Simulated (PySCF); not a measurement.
Molfile (atoms numbered from 1):
```
C4H10BF2GaO
     RDKit          3D

 19 19  0  0  0  0  0  0  0  0999 V2000
   -1.2683    0.8387    2.3385 F   0  0  0  0  0  0  0  0  0  0  0  0
   -0.8652    1.1985    1.0984 B   0  0  0  0  0  0  0  0  0  0  0  0
   -0.9714    2.5191    0.8099 F   0  0  0  0  0  0  0  0  0  0  0  0
   -1.1959    0.1828   -0.0993 C   0  0  2  0  0  0  0  0  0  0  0  0
   -0.8882   -1.2903    0.2359 C   0  0  0  0  0  0  0  0  0  0  0  0
    0.4566   -1.5563   -0.4542 C   0  0  0  0  0  0  0  0  0  0  0  0
    0.9039   -0.2754   -0.9504 O   0  0  0  0  0  0  0  0  0  0  0  0
    1.9952    0.8235    0.4079 Ga  0  0  0  0  0  4  0  0  0  0  0  0
   -0.3030    0.4411   -1.2991 C   0  0  0  0  0  0  0  0  0  0  0  0
   -2.2579    0.3315   -0.3551 H   0  0  0  0  0  0  0  0  0  0  0  0
   -0.8300   -1.4443    1.3226 H   0  0  0  0  0  0  0  0  0  0  0  0
   -1.6566   -1.9747   -0.1517 H   0  0  0  0  0  0  0  0  0  0  0  0
    1.2458   -1.9433    0.2031 H   0  0  0  0  0  0  0  0  0  0  0  0
    0.3599   -2.2257   -1.3228 H   0  0  0  0  0  0  0  0  0  0  0  0
    0.6495    1.0531    1.3214 H   0  0  0  0  0  0  0  0  0  0  0  0
    2.3926    2.0876   -0.4157 H   0  0  0  0  0  0  0  0  0  0  0  0
    2.9198   -0.2689    1.0400 H   0  0  0  0  0  0  0  0  0  0  0  0
   -0.6822    0.0168   -2.2443 H   0  0  0  0  0  0  0  0  0  0  0  0
   -0.0327    1.4939   -1.4592 H   0  0  0  0  0  0  0  0  0  0  0  0
  1  2  1  0
  2  3  1  0
  2  4  1  0
  4  5  1  0
  5  6  1  0
  6  7  1  0
  7  8  1  0
  7  9  1  0
  9  4  1  0
  4 10  1  6
  5 11  1  0
  5 12  1  0
  6 13  1  0
  6 14  1  0
  8 15  1  0
  8 16  1  0
  8 17  1  0
  9 18  1  0
  9 19  1  0
M  CHG  2   7   1   8  -1
M  END
```

Geometry: PBE0-D3(BJ)/def2-SVP; GIAO absolute shieldings from PySCF 2.14.0 with density-fitted response routines, gas phase, non-relativistic, averaged over equivalent atoms.

At PBE0/pcSseg-1 (227 basis functions, 53 s wall time on 1 thread of an Arm Neoverse V2, shared host):
```csv
atoms,σ (ppm)
F1/F3,297.0
B2,86.6
C9,107.2
C6,109.6
C4,156.9
C5,159.1
O7,268.9
Ga8,1475.2
H15/H16/H17,26.83
H19,26.88
H13,27.09
H14,27.69
H18,27.80
H11,28.96
H12,29.38
H10,29.98
```

Question: Estimate the result of repeating the calculation with wB97X-D/pcSseg-1.

Answer: 
```csv
atoms,σ at wB97X-D/pcSseg-1,change
F1/F3,303.8,+6.8
B2,87.8,+1.2
C9,107.5,+0.3
C6,110.0,+0.4
C4,157.8,+0.9
C5,159.2,+0.1
O7,274.6,+5.7
Ga8,1472.9,-2.3
H15/H16/H17,27.05,+0.22
H19,27.05,+0.17
H13,27.25,+0.16
H14,27.81,+0.12
H18,27.93,+0.13
H11,29.10,+0.14
H12,29.51,+0.13
H10,30.15,+0.17
```

The largest change is at F1/F3 (fluorine bonded to B). Cost: 227 basis functions, 67 s wall time on 1 thread of an Arm Neoverse V2, shared host. The order of the carbon signals is the same at both levels.

Relativistic effects, spin–orbit coupling among them, are left out; they matter for Ga and for the light atoms bonded to it. A carbon bonded to boron is broadened by the quadrupolar boron nucleus and is often missing from a measured spectrum.
